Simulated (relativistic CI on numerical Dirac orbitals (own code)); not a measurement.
Method of calculation: Dirac-Coulomb-Breit CI, orbitals from a KLI potential per configuration, a model potential for QED, unscaled Slater integrals (own radial code, finite nucleus).

Configuration list (outside the closed core [Ar] 3d10): 4s2.4p6.4d10, 4s2.4p6.4d9.4f, 4s2.4p5.4d10.4f, 4s.4p6.4d10.4f, 4s2.4p6.4d9.5s, 4s2.4p6.4d9.5p, 4s2.4p6.4d9.5d, 4s2.4p5.4d10.5s, 4s2.4p6.4d9.5f, 4s2.4p5.4d10.5p, 4s2.4p6.4d9.5g, 4s2.4p6.4d9.6s, 4s2.4p5.4d10.5d, 4s.4p6.4d10.5s, 4s2.4p6.4d9.6p, 4s2.4p6.4d9.6d, 4s2.4p5.4d10.5f, 4p6.4d10.4f2, 4p6.4d9.4f3, 4p5.4d10.4f3, 4p6.4d9.4f2.5s, 4p6.4d9.4f2.5p, 4p6.4d9.4f2.5d. Double excitations out of closed p, d and f shells are left out; levels of such configurations are missing from the list, as are those of other unlisted configurations, and high levels can miss mixing partners. These lack a partner that the ground configuration has and come out too high: 4s2.4p5.4d10.5s, 4s2.4p6.4d9.5f, 4s2.4p5.4d10.5p, 4s2.4p6.4d9.5g, 4s2.4p6.4d9.6s.

At this charge energies of transitions that change n are usually good to better than 1 %, and those within a shell (Δn = 0) to a few per cent.

Outline of the computed level scheme of Fr XLII. Lowest level of each configuration: 4s2.4p6.4d10 1S_0 at 0.000 eV; 4s2.4p6.4d9.4f 3P°_0 at 254.027 eV; 4s2.4p5.4d10.4f 3D_1 at 537.275 eV; 4s2.4p6.4d9.5s 3D_3 at 635.186 eV; 4s2.4p6.4d9.5p 3P°_2 at 700.546 eV.

Some strong electric-dipole decays among the lowest 45 levels: 4s2.4p6.4d9.4f 1P°_1 → 4s2.4p6.4d10 1S_0 (8.3e+12 s⁻¹); 4s2.4p6.4d9.5p 1P°_1 → 4s2.4p6.4d10 1S_0 (4.9e+12 s⁻¹); 4s2.4p5.4d10.4f 3G_3 → 4s2.4p6.4d9.4f 3H°_4 (4.2e+12 s⁻¹); 4s2.4p5.4d10.4f 3G_4 → 4s2.4p6.4d9.4f 1H°_5 (4.1e+12 s⁻¹); 4s2.4p6.4d9.5p 3D°_1 → 4s2.4p6.4d10 1S_0 (3.4e+12 s⁻¹); 4s2.4p5.4d10.4f 3F_2 → 4s2.4p6.4d9.4f 1D°_2 (2.5e+12 s⁻¹); 4s2.4p5.4d10.4f 3D_3 → 4s2.4p6.4d9.4f 3F°_3 (2.2e+12 s⁻¹); 4s2.4p5.4d10.4f 3D_3 → 4s2.4p6.4d9.4f 3D°_2 (2.0e+12 s⁻¹).

LS names give the leading component of a level, which can be under half, so a name can repeat, a term be missing and a line seem to break the LS rules.

Time and hardware: the calculation behind this took 3.5 s of wall time on one thread of Intel Xeon Platinum 8488C (Sapphire Rapids). The host was shared with other jobs, which can slow a run.
